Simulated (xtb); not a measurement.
xtb input (GFN1-xTB):

```bash
xtb mol.xyz --gfn 1 --sp --chrg -1 --uhf 1
```
mol.xyz:
```
4

Mo     0.07138321    -0.05643919    -0.08448707
O     -1.29345374    -1.13831181    -0.01304596
O     -0.20625833     1.48595911    -0.84754326
O      1.12495018    -0.05134153     1.30414634
```

End of the output:

```
         :::::::::::::::::::::::::::::::::::::::::::::::::::::
         ::                     SUMMARY                     ::
         :::::::::::::::::::::::::::::::::::::::::::::::::::::
         :: total energy             -16.490351573533 Eh    ::
         :: gradient norm              0.093289300008 Eh/a0 ::
         :: HOMO-LUMO gap              2.104889483466 eV    ::
         ::.................................................::
         :: SCC energy               -16.542342335326 Eh    ::
         :: -> electrostatic           0.394513210011 Eh    ::
         :: repulsion energy           0.053001385605 Eh    ::
         :: dispersion energy         -0.001010623812 Eh    ::
         :: halogen bond corr.         0.000000000000 Eh    ::
         :: add. restraining           0.000000000000 Eh    ::
         :: total charge              -1.000000000000 e     ::
         :::::::::::::::::::::::::::::::::::::::::::::::::::::

           -------------------------------------------------
          |                Property Printout                |
           -------------------------------------------------

    * Orbital Energies and Occupations

         #    Occupation            Energy/Eh            Energy/eV
      -------------------------------------------------------------
         1        2.0000           -0.5039060             -13.7120
         2        2.0000           -0.4949448             -13.4681
         3        2.0000           -0.4949448             -13.4681
         4        2.0000           -0.2955941              -8.0435
         5        2.0000           -0.2939779              -7.9995
         6        2.0000           -0.2939779              -7.9995
         7        2.0000           -0.2814538              -7.6587
         8        2.0000           -0.2764385              -7.5223
         9        2.0000           -0.2764385              -7.5223
        10        2.0000           -0.2526325              -6.8745
        11        2.0000           -0.2526325              -6.8745
        12        2.0000           -0.2446013              -6.6559
        13        1.0000           -0.1489651              -4.0535 (HOMO)
        14                         -0.0716118              -1.9487 (LUMO)
        15                         -0.0716118              -1.9487
        16                          0.0376391               1.0242
        17                          0.0376391               1.0242
        18                          0.1050007               2.8572
        19                          0.4832920              13.1510
Note: The following floating-point exceptions are signalling: IEEE_DENORMAL
normal termination of xtb
        20                          0.4858547              13.2208
        21                          0.4858547              13.2208
      -------------------------------------------------------------
                  HL-Gap            0.0773533 Eh            2.1049 eV
             Fermi-level           -0.1535358 Eh           -4.1779 eV

  Mulliken/CM5 charges         n(s)   n(p)   n(d)
     1Mo    1.29180  1.87362   0.687  1.055  2.966
     2O    -0.76393 -0.95787   1.722  5.042  0.000
     3O    -0.76393 -0.95787   1.722  5.042  0.000
     4O    -0.76393 -0.95787   1.722  5.042  0.000

Wiberg/Mayer (AO) data.
largest (>0.10) Wiberg bond orders for each atom

 ---------------------------------------------------------------------------
     #   Z sym  total        # sym  WBO       # sym  WBO       # sym  WBO
 ---------------------------------------------------------------------------
     1  42 Mo   5.616 --     3 O    1.872     4 O    1.872     2 O    1.872
     2   8 O    2.041 --     1 Mo   1.872
     3   8 O    2.041 --     1 Mo   1.872
     4   8 O    2.041 --     1 Mo   1.872
 ---------------------------------------------------------------------------

Topologies differ in total number of bonds
Writing topology from bond orders to xtbtopo.mol

 dipole moment from electron density (au)
     X       Y       Z
   0.9617  -0.7604  -1.1382  total (Debye):    4.252

           -------------------------------------------------
          | TOTAL ENERGY              -16.490351573533 Eh   |
          | GRADIENT NORM               0.093289300008 Eh/α |
          | HOMO-LUMO GAP               2.104889483466 eV   |
           -------------------------------------------------

------------------------------------------------------------------------
------------------------------------------------------------------------
 total:
 SCF:
```
